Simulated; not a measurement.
Program: an electronic-structure code.

input.yaml

```yaml
crystal:
  lattice:
    - [0.0, 5.43, 5.43]
    - [5.43, 0.0, 5.43]
    - [5.43, 5.43, 0.0]
  atoms:
    - { symbol: Si, position: [0.00073351, -0.00195943, 0.0005766] }
    - { symbol: Si, position: [0.12672175, 0.12065426, 0.12631265] }
    - { symbol: Si, position: [-0.0099142, 0.00300646, 0.50342511] }
    - { symbol: Si, position: [0.12672265, 0.12066553, 0.62623029] }
    - { symbol: Si, position: [0.00190255, 0.49323838, 0.00166982] }
    - { symbol: Si, position: [0.12622508, 0.62206335, 0.12582637] }
    - { symbol: Si, position: [0.00189831, 0.49323422, 0.50313263] }
    - { symbol: Si, position: [0.11425531, 0.62268325, 0.63149476] }
    - { symbol: Si, position: [0.50378764, 0.0029976, -0.01026962] }
    - { symbol: Si, position: [0.62650358, 0.120706, 0.12635956] }
    - { symbol: Si, position: [0.50378437, 0.00299271, 0.50341885] }
    - { symbol: Si, position: [0.61739973, 0.14838881, 0.61706881] }
    - { symbol: Si, position: [0.50345401, 0.49314353, 0.00166637] }
    - { symbol: Si, position: [0.63174852, 0.62270264, 0.11385704] }
    - { symbol: Si, position: [0.48747303, 0.53828167, 0.48709265] }
    - { symbol: Si, position: [0.63175186, 0.62270193, 0.63162415] }
    - { symbol: F, position: [0.3871353, 0.83931858, 0.38673485] }
magnetization:
  spin_polarized: true
basis:
  ecutwfc: 420.0
kpoints:
  mp_grid: { grid: [2, 2, 2] }
hamiltonian:
  xc: pbe
  dispersion: d3bj
scf:
  occupations: { method: fermi_dirac, width: 0.02 }
  lower_state_search: "off"
  max_iter: 88
neb:
  images: 3
  f_tol: 0.05
  initial_path: idpp
  max_iterations: 8
  final_atoms:
    - { symbol: Si, position: [-0.02402015, 0.00752617, 0.00871367] }
    - { symbol: Si, position: [0.12196764, 0.12090271, 0.12186951] }
    - { symbol: Si, position: [0.00415494, -0.00158081, 0.49909961] }
    - { symbol: Si, position: [0.12178882, 0.1211925, 0.63577788] }
    - { symbol: Si, position: [0.00464415, 0.49804978, -0.00089683] }
    - { symbol: Si, position: [0.12208556, 0.63491745, 0.12195596] }
    - { symbol: Si, position: [0.00414281, 0.49819805, 0.49911411] }
    - { symbol: Si, position: [0.12711982, 0.6241034, 0.6246924] }
    - { symbol: Si, position: [0.50208846, -0.00674554, -0.00620773] }
    - { symbol: Si, position: [0.58604858, 0.13759524, 0.13864224] }
    - { symbol: Si, position: [0.50167868, -0.00670693, 0.51174657] }
    - { symbol: Si, position: [0.63190522, 0.12113618, 0.62375703] }
    - { symbol: Si, position: [0.50210137, 0.51065503, -0.00613877] }
    - { symbol: Si, position: [0.63201843, 0.62285905, 0.12219582] }
    - { symbol: Si, position: [0.50296166, 0.49853867, 0.49955951] }
    - { symbol: Si, position: [0.63175912, 0.62305824, 0.6236493] }
    - { symbol: F, position: [0.2849961, 1.23795989, 0.23875947] }
  order_check: true
  spring: -5.0
```

Launched with:

```bash
$ dft run input.yaml --threads 2 --pin off --max-ram 5120MiB --backend cpu --events-out ev --progress --plain --runs-dir out
```

What happens when this is run?

The input was rejected before any iteration.

```
Error: invalid value for `neb.spring`: must be finite and > 0; got -5 eV/Å²
```

Timing: the PBE-D3(BJ) path search behind this (17 atoms in its input) lasted 0.02 s of wall time on 2 threads of Intel Xeon Platinum 8488C (Sapphire Rapids). The host was shared, and the program was a development build.
